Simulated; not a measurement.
Reactions of C2H3NSe, SMILES `C[Se]C#N`.

Isolated molecules relaxed with PBE0-D4/def2-TZVP; ΔE leaves out vibrations. CCSD(T)/CBS is the MP2 limit (def2-TZVPP, def2-QZVPP) plus CCSD(T) − MP2 in def2-TZVPP, frozen cores. This one scheme is used for every species. DFT in def2-TZVPP. For As, Se outer-core shells are correlated without core-valence functions, which leaves a few kJ/mol of doubt a bond. Scalar relativity is left out up to krypton. Each species was taken in one conformer, which may not be the lowest.

| reaction | CCSD(T)/CBS(def2) (kJ/mol) |
| --- | --- |
| `C[Se]C#N` + `FBF` → `C[Se]B(F)F` + `C#N` | ? |
| `C[Se]C#N` + `BCC#C` → `B[Se]C` + `C#CCC#N` | -94 |
| `C[Se]C#N` + ethane → `CC[Se]C` + `C#N` | 13 |
| `C[Se]C#N` + CH₃OH → `COC#N` + `C[SeH]` | 52 |
| `C[Se]C#N` + arsine → `C[Se][AsH2]` + `C#N` | ? |
| `C[Se]C#N` + `BCl` → `C[Se]BCl` + `C#N` | -110 |
| `C[Se]C#N` + CH₃SH → `CSC#N` + `C[SeH]` | 2 |

(1) Fill in the missing values. (An estimate is asked.)

Largest T1 diagnostic: 0.014, for `C#N`.

Answers

(1) Computed: `C[Se]C#N` + `FBF` → `C[Se]B(F)F` + `C#N`: -78.4 kJ/mol; `C[Se]C#N` + arsine → `C[Se][AsH2]` + `C#N`: -58.6 kJ/mol.

Wall-clock times of runs on species here (3 to 12 atoms): PBE0-D4/def2-TZVPP single point (18 runs), 0.3 to 4 s each; PBE0-D4/def2-TZVP vibrational analysis (18 runs), 3.1 s to 3.3 min each. They ran on 2 to 4 threads of various Arm Neoverse and Intel Xeon processors (where recorded). Some hosts were shared, and the program was a development build.
